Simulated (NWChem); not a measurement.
|  | SMILES | formula | geometry optimised at |
|---|---|---|---|
| A | C(/C#C)=C\C#N | C5H3N | PBE-D3(BJ)/def2-SVP |
| B | [GeH3][Se]I | GeH3SeI | PBE0/def2-SVP |
| C | [F][AlH][I] | AlHIF | PBE0/def2-SVP |
| D | [OH][Bi]([Cl])[Cl] | BiHOCl2 | PBE0/def2-SVP |

Problem. Rank by dipole moment, lowest first, as NWChem gives it at RPBE/def2-SVP; def2 core potentials past Kr. Flexible species stand in one conformer each, which need not be the lowest.

Solution. C (0.99 D), B (1.39 D), D (2.57 D), A (3.89 D)
